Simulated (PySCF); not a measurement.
## Spinor energies of Am⁷⁸⁺ (americium, charge +78)

Start: [Ne] 3s2 3p5; 3p1/2 filled at m_j = -1/2, +1/2; 3p3/2 filled at m_j = -1/2, +1/2, +3/2. Calculated with PySCF 2.14 in an even-tempered Gaussian basis (17 s from 31 bohr⁻², ratio 2.4; 15 p from 41 bohr⁻², ratio 2.4; 4 d from 140 bohr⁻², ratio 2.6; 4 f from 210 bohr⁻², ratio 2.6): generalised Hartree-Fock with the X2C-1e Hamiltonian and a Gaussian nucleus; one run each with spin-orbit coupling (SO) switched off, then screened by Boettger's factors.

```json
{"spinor shell": "1s1/2", "electrons": "2", "ε, spin-free (eV)": "-132941.3", "ε, screened SO (eV)": "-132841.2", "weight of nominal j (screened SO)": "1.000", "rms radius, screened SO (bohr)": "0.0145"}
{"spinor shell": "2s1/2", "electrons": "2", "ε, spin-free (eV)": "-30888.1", "ε, screened SO (eV)": "-30855.2", "weight of nominal j (screened SO)": "1.000", "rms radius, screened SO (bohr)": "0.0583"}
{"spinor shell": "2p1/2", "electrons": "2", "ε, spin-free (eV)": "-26677.2", "ε, screened SO (eV)": "-30070.6", "weight of nominal j (screened SO)": "1.000", "rms radius, screened SO (bohr)": "0.0486"}
{"spinor shell": "2p3/2", "electrons": "4", "ε, spin-free (eV)": "-26677.2", "ε, screened SO (eV)": "-25493.9", "weight of nominal j (screened SO)": "1.000", "rms radius, screened SO (bohr)": "0.0582"}
{"spinor shell": "3s1/2", "electrons": "2", "ε, spin-free (eV)": "-12205.7", "ε, screened SO (eV)": "-12195.1", "weight of nominal j (screened SO)": "1.000", "rms radius, screened SO (bohr)": "0.142"}
{"spinor shell": "3p1/2", "electrons": "2", "ε, spin-free (eV)": "-10991.4", "ε, screened SO (eV)": "-11887.8", "weight of nominal j (screened SO)": "1.000", "rms radius, screened SO (bohr)": "0.134"}
{"spinor shell": "3p3/2", "electrons": "3", "ε, spin-free (eV)": "-10991.4", "ε, screened SO (eV)": "-10667.2", "weight of nominal j (screened SO)": "1.000", "rms radius, screened SO (bohr)": "0.150"}
```

```json
{"quantity": "E (hartree)", "spin-free": "-22546.41141", "screened SO": "-22659.45707"}
{"quantity": "M_J", "spin-free": "3/2", "screened SO": "3/2"}
{"quantity": "⟨J²⟩", "spin-free": "3.750", "screened SO": "3.750"}
{"quantity": "⟨L²⟩", "spin-free": "2.000", "screened SO": "2.149"}
{"quantity": "⟨S²⟩", "spin-free": "0.750", "screened SO": "0.900"}
```

Each row is a mean over spinors that exchange with the open shell spreads.

Breit and QED terms are absent; they matter most for the inner s and p1/2 levels.

Densities and radii are taken from the X2C orbitals without a picture-change correction, which distorts them close to the nucleus.

Without spin-orbit coupling the j labels of p, d and f shells carry no meaning; the spin-free column gives the mean over the occupied spinors of each nl shell.

Two timed runs behind this needed 4.3 s of wall time each, on one thread of AMD EPYC 7R43. The hosts were shared with other jobs, which can slow a run. Work shared with other runs, such as the integrals, isn't counted.
